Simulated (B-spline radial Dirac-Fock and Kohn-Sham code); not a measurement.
Method: Dirac-Fock (average of configuration) total-energy differences with a finite nucleus, the Breit interaction including its frequency dependence, and self-energy and vacuum-polarisation corrections. Computed with an atomic code on a B-spline grid. Free neutral atoms.

Problem. Order these X-ray lines by photon energy, lowest first.
A. Fm Kβ2'
B. Bi Kβ2'
C. Ac Kα2
D. Bk Kβ3
E. At Kβ1
F. Np Kβ2''

Solution. C (87669.7 eV), B (89837.5 eV), E (92303.1 eV), F (117326.1 eV), D (125402.0 eV), A (140535.1 eV).
